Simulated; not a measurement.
The gradient vanishes at this geometry of [MoH5]+ (point group C4v).

```xyz
6

Mo     0.0000     0.0000     0.3334
H      0.0000     0.0000     2.0010
H      1.3921     0.0000    -0.5835
H      0.0000     1.3921    -0.5835
H     -1.3921     0.0000    -0.5835
H      0.0000    -1.3921    -0.5835
```
Charge +1, spin multiplicity 1.

### Question
Minimum or saddle, according to PBE-D3(BJ)/def2-TZVP with def2 ECPs, restricted as run?

### Answer
Saddle of order 3, 532i, 218i, 218i cm⁻¹. Vibrational wavenumbers (cm⁻¹): 532i, 218i, 218i, 851, 1014, 1046, 1046, 1946, 1971, 1997, 1997, 2006. The lowest imaginary mode moves mainly H4, H3, H6, H5. Stepping along it and relaxing lowers the energy by 2.21 kcal/mol: the bonds are kept, in a shape that is five-coordinate with largest angles of 123° and 123° (that point against this one: sorted bond angles differing by up to 21°), and the point group is then C2v (first-order saddle, 598i cm⁻¹). Further pushes lead 5.53 kcal/mol lower still, to a minimum (same bonds, five-coordinate with largest angles of 120° and 120°; Cs). The finite-difference Hessian keeps the D3 coordination weights fixed.
